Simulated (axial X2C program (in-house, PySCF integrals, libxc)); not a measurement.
# RbFr: from Re and ωe to a spectrum

A bond curve at the PBE0 level, 2c, was computed with an in-house relativistic program for diatomic molecules (basis Fr dyall-v2z [13s15p10d5f], Rb dyall-v2z [10s11p6d] (cores contracted in-house)) for the state Ω = 0 (closed shell). Its fit gives Re = 4.4626 Å, ωe = 46.7 cm⁻¹, ωexe = 0.0711 cm⁻¹ and αe = 2.693e-05 cm⁻¹; the masses are 223.0197 and 84.9118 u. Two-component means X2C with spin–orbit coupling and atomic mean-field Coulomb and Gaunt terms.

**Question.** Find the reduced mass, Be and the force constant.

**Answer.** From the PBE0 values: μ = 61.4975 u. Be = 16.8576/(μ Re²) = 0.01376 cm⁻¹. k = 5.8918×10⁻⁷ μ ωe² = 0.079 mdyn/Å.

**Question.** Where do the fundamental and the first overtone lie?

**Answer.** ν(1←0) = ωe − 2ωexe = 46.6 cm⁻¹; ν(2←0) = 2ωe − 6ωexe = 93.0 cm⁻¹.

**Question.** Estimate the centrifugal constant by the Kratzer relation.

**Answer.** D = 4Be³/ωe² = 4.78e-09 cm⁻¹.

**Question.** Estimate De from a Morse curve and compare with the computed well depth of 0.431 eV to Fr + Rb.

**Answer.** De(Morse) = ωe²/(4ωexe) = 0.951 eV against 0.431 eV computed, a ratio of 2.21. The extrapolation overshoots: the well softens faster than a Morse curve, or the lowest atomic limit lies below the one to which the curve heads.

**Question.** Give B0, the J = 1←0 line in GHz and the most populated J at 300 K (kT = 208.5 cm⁻¹).

**Answer.** B0 = Be − αe/2 = 0.01375 cm⁻¹; 2B0 = 0.8245 GHz; J(max) ≈ √(kT/2B0) − 1/2 = 86.6, so J = 87.

The state is one determinant whose occupation by symmetry is held fixed; it was picked as the lowest of a PBE0 search that is not exhaustive. De is counted from the lowest determinant-based energies of the atoms at the same level, without counterpoise correction.

Run time: the run behind this (2 atoms in its input) took 11 s of wall time on one thread of Arm Neoverse N1. The host was shared with other jobs.
